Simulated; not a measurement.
A set of 12 reactions (hydrolysis), with CCSD(T)/CBS values in kJ/mol:

```json
{"reaction": "`O[SiH2]C([SiH3])Cl` + H₂O → `O[SiH2]C(O)[SiH3]` + HCl", "ΔE": "54.8"}
{"reaction": "`SB1N=CO1` + H₂O → `OB1N=CO1` + H₂S", "ΔE": "-65.7"}
{"reaction": "`CN[SiH](O)Br` + H₂O → `CN[SiH](O)O` + HBr", "ΔE": "-5.9"}
{"reaction": "`N[C@@H](F)[Si@@H](O)F` + H₂O → `O[C@@H](F)[Si@H](O)F` + NH₃", "ΔE": "23.5"}
{"reaction": "`F[BH][AlH][F]` + H₂O → `O[BH][AlH][F]` + H–F", "ΔE": "-5.3"}
{"reaction": "`C[Si]([AlH2])([SiH3])Cl` + H₂O → `C[Si](O)([SiH3])Cl` + `[AlH3]`", "ΔE": "-94.3"}
{"reaction": "`[NH2][Ta]([NH2])(=[S])[Cl]` + H₂O → `[NH2][Ta]([OH])(=[S])[Cl]` + NH₃", "ΔE": "-45.2"}
{"reaction": "`[Cl][GeH2][SeH]` + H₂O → `[OH][GeH2][SeH]` + HCl", "ΔE": "39.3"}
{"reaction": "`C=COCOC` + H₂O → `C=COCO` + CH₃OH", "ΔE": "21.8"}
{"reaction": "`CB(O)C=O` + H₂O → `CB(O)O` + `C=O`", "ΔE": "-109.2"}
{"reaction": "`[OH][Zr]([OH])([Cl])[Cl]` + H₂O → `[OH][Zr]([OH])([OH])[Cl]` + HCl", "ΔE": "39.1"}
{"reaction": "`CB(O[SiH3])O[SiH3]` + H₂O → `OB(O[SiH3])O[SiH3]` + CH₄", "ΔE": "-120.3"}
```

Calculated with an electronic-structure code (gas phase, PBE0-D4/def2-TZVP geometries, no zero-point term in ΔE). CBS: MP2 limit from def2 TZ/QZ plus the TZ coupled-cluster correction, frozen cores. This one scheme is used for every species. DFT in def2-TZVPP. B3LYP here is the variant with VWN-RPA as its local correlation; programs differ in this. Elements past krypton have def2 core potentials. For Br, Ge, Se, Ta, Zr outer-core shells are correlated without core-valence functions, which leaves a few kJ/mol of doubt a bond. Scalar relativity is left out up to krypton. Each species was taken in one conformer, which may not be the lowest.

Task: Give the mean, mean absolute and largest difference (level minus CCSD(T)/CBS, kJ/mol) for: r2SCAN-D4, B3LYP-D4, ωB97M-V, B2PLYP, PBE, B3LYP, HF/def2-TZVPP, MP2/def2-TZVPP, HF/def2-QZVPP, MP2/def2-QZVPP, SCS-MP2/def2-QZVPP, HF/CBS(def2), MP2/CBS(def2), CCSD/CBS(def2). (Best estimate.)

Result: Computed: 
```
             level   mean  mean absolute  largest
         r2SCAN-D4   -4.1            4.5     -8.4
          B3LYP-D4   -4.3            4.7     -8.9
           ωB97M-V   -4.9            5.1    -11.2
            B2PLYP   -6.1            6.5    -10.3
               PBE   -1.5            4.8     16.4
             B3LYP   -7.6            8.3    -14.0
     HF/def2-TZVPP  -11.8           13.8    -29.0
    MP2/def2-TZVPP   -1.8            2.4     -8.4
     HF/def2-QZVPP  -11.7           13.9    -30.1
    MP2/def2-QZVPP    0.4            2.7     -7.2
SCS-MP2/def2-QZVPP   -2.6            2.9    -11.3
      HF/CBS(def2)  -11.7           13.9    -30.2
     MP2/CBS(def2)    2.0            3.5      8.5
    CCSD/CBS(def2)   -1.5            1.9     -3.9
```

The largest T1 diagnostic in the set is 0.020, for `[NH2][Ta]([OH])(=[S])[Cl]` (customary mark 0.02).

CCSD(T)/CBS is a level of theory with its own doubt, and the functionals carry their triple-zeta basis error, so these figures describe this set and don't rank the functionals.

Wall-clock times of runs on species here (2 to 15 atoms): PBE0-D4/def2-TZVPP single point (34 runs), 0.15 to 6.5 s each on 2 to 4 threads, plus one NVIDIA H100 GPU for 3 of the runs; r2SCAN-D4/def2-TZVPP single point (34 runs), 0.45 to 8.5 s each on 2 to 4 threads, plus one NVIDIA H100 GPU for 3 of the runs; CCSD(T)/def2-QZVPP single point (12 runs), 0.75 to 87 s each on 2 threads, plus one NVIDIA H100 GPU for 2 of the runs; wB97M-V/def2-TZVPP single point (34 runs), 0.55 to 21 s each on 2 to 4 threads, plus one NVIDIA H100 GPU for 3 of the runs; PBE0-D4/def2-TZVP relaxation (34 runs), 0.6 s to 5.1 min each on 2 to 4 threads, plus one NVIDIA H100 GPU for 4 of the runs; PBE0-D4/def2-TZVP vibrational analysis (24 runs), 0.8 s to 3.6 min each on 2 to 4 threads. They ran on various AMD EPYC, Arm Neoverse and Intel Xeon processors (where recorded). Some hosts and some GPUs were shared, and the program was a development build.
